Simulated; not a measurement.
## Correcting a cheap level on molecular compounds of S

The vertical ionisation energy (cation less neutral) in eV of 6 molecular compounds of S: x at PBE0-D4/def2-TZVPP, y at CCSD(T)/def2-TZVPP. Shapes, held fixed at every level: PBE0-D4/def2-TZVP. Flexible molecules stand in one conformer, not always the lowest. Programs: an electronic-structure code.

| molecule | x (eV) | y (eV) |
| --- | --- | --- |
| C5H12S (ethyl isopropyl sulfide) | 8.22 | 8.32 |
| C5H10S (allyl ethyl sulfide) | 8.37 | 8.47 |
| C2H6S (dimethyl sulfide) | 8.56 | 8.64 |
| C2H8S2Si (SMILES C[SiH2]SSC) | 8.65 | ? |
| CH4S2 (methyl hydrodisulfide) | 9.16 | 9.21 |
| C2F6S (bis(trifluoromethyl) sulfide) | 11.10 | 11.20 |

Fit y = c + s·x to the known rows and predict y for C2H8S2Si.


1. Means of the 5 rows: x = 9.0820, y = 9.168.
2. Σ(Δx)² = 5.6009, Σ(Δx·Δy) = 5.6074, so the slope is 5.6074/5.6009 = 1.0012.
3. Intercept: 9.168 − (1.0012) × 9.0820 = 0.075. The largest residual of the fit is 0.036.
4. C2H8S2Si: 0.075 + 1.0012 × 8.65 = 8.74 eV.

CCSD(T)/def2-TZVPP gives 8.72 eV, so the prediction is off by +0.02 eV, within the largest residual. Uncorrected, PBE0-D4/def2-TZVPP misses C2H8S2Si by -0.07 eV, and the other rows by 0.09 on average. The line removes about 70 % of this miss. C2F6S lies far out in x and weighs most in the slope. Left out in turn, the other rows are missed by 0.05 eV on average. Cations run unrestricted.

Time and hardware: 12 timed runs behind this (inputs of 7 to 18 atoms) took 2 to 27 s of wall time each (median 9.3 s), on 2 threads of AMD EPYC 7R13 (where recorded), plus one NVIDIA H100 GPU for 8 of the runs. Some hosts and some GPUs were shared, and the program was a development build.
